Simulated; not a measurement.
Calculated with an electronic-structure code (gas phase, PBE0-D4/def2-TZVP geometries, no zero-point term in ΔE). CCSD(T)/CBS is the MP2 limit (def2-TZVPP, def2-QZVPP) plus CCSD(T) − MP2 in def2-TZVPP, frozen cores. This one scheme is used for every species. Functionals use def2-TZVPP. For Ge outer-core shells are correlated without core-valence functions, which leaves a few kJ/mol of doubt a bond. Scalar relativity is left out up to krypton. One conformer a species, not always the lowest.

Reaction (ligand exchange at a Ge–F bond): `[F][Ge][Cl]` + `CC(C)(C)O` → `CC(C)(C)[O][Ge][Cl]` + H–F

CCSD(T)/CBS gives +3.5 kcal/mol.

Q: Another level gave +4.3 kcal/mol. Which?
A. CAM-B3LYP/def2-TZVPP
B. r2SCANh/def2-TZVPP
C. MP2/def2-TZVPP
D. BLYP-D4/def2-TZVPP

A: D. BLYP-D4 4.3, CAM-B3LYP 8.9, r2SCANh 7.1, MP2/def2-TZVPP 1.9 kcal/mol.

Largest T1 diagnostic among the species: 0.014.

From BLYP to BHLYP (50 % exact exchange), in def2-TZVPP and without D4, ΔE moves by −0.8 kcal/mol. In def2-TZVPP, CCSD(T) changes the Hartree–Fock value by −6.9 kcal/mol (the triples alone add −1.3 kcal/mol) and MP2 changes it by −8.5 kcal/mol. At CCSD(T), def2-SVP lies +0.7 kcal/mol from the extrapolated value and def2-TZVPP +0.0 kcal/mol.

CCSD(T)/CBS has its own doubt, a few kJ/mol and more with outer-core shells, so smaller differences from it don't rank the levels.

Wall-clock times of runs on species here (2 to 16 atoms): CCSD(T)/def2-QZVPP single point, 0.75 s on 2 threads; PBE0-D4/def2-TZVP vibrational analysis (3 runs), 1.2 s to 2.3 min each on 2 to 4 threads, plus one NVIDIA H100 GPU for one of the runs. The processor was AMD EPYC 7R13 (where recorded). Some hosts and some GPUs were shared, and the program was a development build.
